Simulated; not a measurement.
Consider the redistribution: `B[SiH]([SiH3])[SiH3]` + `C[SiH2]N` → `[SiH3][SiH2][SiH3]` + `BN[SiH2]C`.

Program: an electronic-structure code. Geometries: PBE0-D4/def2-TZVP. ΔE: electronic, gas phase. CCSD(T)/CBS is the MP2 limit (def2-TZVPP, def2-QZVPP) plus CCSD(T) − MP2 in def2-TZVPP, frozen cores. This one scheme is used for every species. Functionals use def2-TZVPP. One conformer a species, not always the lowest.

| level | ΔE (kJ/mol) | difference from CCSD(T)/CBS |
| --- | --- | --- |
| ωB97X-V | -152.0 | -1.1 |
| r2SCAN | -148.9 | 2.0 |
| r2SCANh | -149.6 | 1.3 |
| BHLYP | -159.3 | -8.4 |
| CAM-B3LYP | -161.5 | -10.6 |
| CCSD/def2-SVP | -170.0 | -19.1 |
| CCSD(T)/def2-SVP | -171.2 | -20.3 |
| HF/def2-TZVPP | -159.7 | -8.8 |
| CCSD/def2-TZVPP | -153.8 | -2.9 |
| SCS-MP2/def2-QZVPP | -156.5 | -5.6 |
| CCSD(T)/CBS | -150.9 | 0 |

Largest T1 diagnostic among the species: 0.015.

From BLYP to BHLYP (50 % exact exchange), in def2-TZVPP and without D4, ΔE moves by −4.3 kJ/mol. At CCSD(T), def2-SVP lies −20.3 kJ/mol from the extrapolated value and def2-TZVPP −2.5 kJ/mol.

CCSD(T)/CBS has its own doubt, a few kJ/mol and more with outer-core shells, so smaller differences from it don't rank the levels.

Wall times of runs on species here (10 to 13 atoms): CCSD(T)/def2-SVP single point (4 runs), 0.9 to 7.5 s each; PBE0-D4/def2-TZVP vibrational analysis (4 runs), 52 s to 3.8 min each. They ran on 2 to 4 threads of Arm Neoverse V2 or Intel Xeon 6975P-C (where recorded). Some hosts were shared, and the program was a development build.
